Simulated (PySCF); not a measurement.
# Mayer bond orders and bond lengths

Compound: (Me2Al-mu-OEt)2, C8H22Al2O2.
Geometry (PBE0-D3(BJ)/def2-SVP, Å), atoms numbered from 1 in this order:
```xyz
34
C8H22Al2O2 angstrom
Al    -0.6345    1.2756   -0.2924
C     -0.5298    2.0086   -2.1078
C     -1.5832    2.2113    1.1458
O      0.9981    0.5909    0.3054
C      2.1890    1.2582    0.6730
C      3.1382    1.3909   -0.4975
Al     0.6083   -1.2355    0.2844
C      0.5172   -1.9449    2.1106
C      1.5390   -2.1999   -1.1467
O     -1.0234   -0.5528   -0.3211
C     -2.2125   -1.2200   -0.6925
C     -3.0827   -1.5213    0.5079
H     -0.0579    3.0065   -2.1221
H      0.0530    1.3587   -2.7812
H     -1.5285    2.1364   -2.5604
H     -1.1802    3.2224    1.3280
H     -1.5302    1.6608    2.0999
H     -2.6520    2.3467    0.9041
H      1.9257    2.2519    1.0750
H      2.6633    0.7025    1.5005
H      2.6698    1.9573   -1.3166
H      3.4199    0.4011   -0.8875
H      4.0569    1.9161   -0.1946
H      0.1461   -2.9839    2.1380
H     -0.1441   -1.3414    2.7547
H      1.5105   -1.9596    2.5918
H      1.0740   -3.1794   -1.3537
H      1.5414   -1.6333   -2.0928
H      2.5911   -2.4099   -0.8867
H     -1.9449   -2.1492   -1.2251
H     -2.7565   -0.5907   -1.4182
H     -4.0008   -2.0435    0.1980
H     -2.5489   -2.1592    1.2284
H     -3.3691   -0.5927    1.0244
```

Bond orders from the PBE0/pcSseg-1 (pcSseg-2 on Al) density (PySCF). One conformer (not necessarily the lowest) at the PBE0-D3(BJ)/def2-SVP geometry, without solvent, vibrations or thermal averaging.

Problem. Give the Mayer order of every bond between heavy atoms, beside its length.

Solution. 
```json
{"bond": "Al1–C2", "length (Å)": "1.961", "Mayer order": "0.934"}
{"bond": "Al1–C3", "length (Å)": "1.961", "Mayer order": "0.934"}
{"bond": "Al1–O4", "length (Å)": "1.869", "Mayer order": "0.460"}
{"bond": "Al1–O10", "length (Å)": "1.870", "Mayer order": "0.461"}
{"bond": "O4–C5", "length (Å)": "1.414", "Mayer order": "0.851"}
{"bond": "O4–Al7", "length (Å)": "1.868", "Mayer order": "0.464"}
{"bond": "C5–C6", "length (Å)": "1.513", "Mayer order": "1.070"}
{"bond": "Al7–C8", "length (Å)": "1.961", "Mayer order": "0.931"}
{"bond": "Al7–C9", "length (Å)": "1.961", "Mayer order": "0.932"}
{"bond": "Al7–O10", "length (Å)": "1.870", "Mayer order": "0.462"}
{"bond": "O10–C11", "length (Å)": "1.413", "Mayer order": "0.852"}
{"bond": "C11–C12", "length (Å)": "1.513", "Mayer order": "1.070"}
```

Problem. And the bonds to hydrogen?

Solution. C–H: 0.94 to 0.96 (22 bonds).

Problem. Sum the orders of all bonds at each heavy atom with more than one neighbour.

Solution. Al1 2.789, C2 3.762, C3 3.762, O4 1.775, C5 3.813, C6 3.932, Al7 2.789, C8 3.761, C9 3.760, O10 1.775, C11 3.814, C12 3.932. Orders between atoms that aren't bonded are not in these sums.

The Mayer order sums products of elements of PS (density times overlap matrix) between the two atoms' basis functions, so it depends on the basis set.

The PBE0/pcSseg-1 Al:pcSseg-2 NMR shielding run behind this (34 atoms in its input) needed 74 s on 2 threads of Intel Xeon 6975P-C, with a peak memory of 3.1 GiB. The host was shared with other jobs.
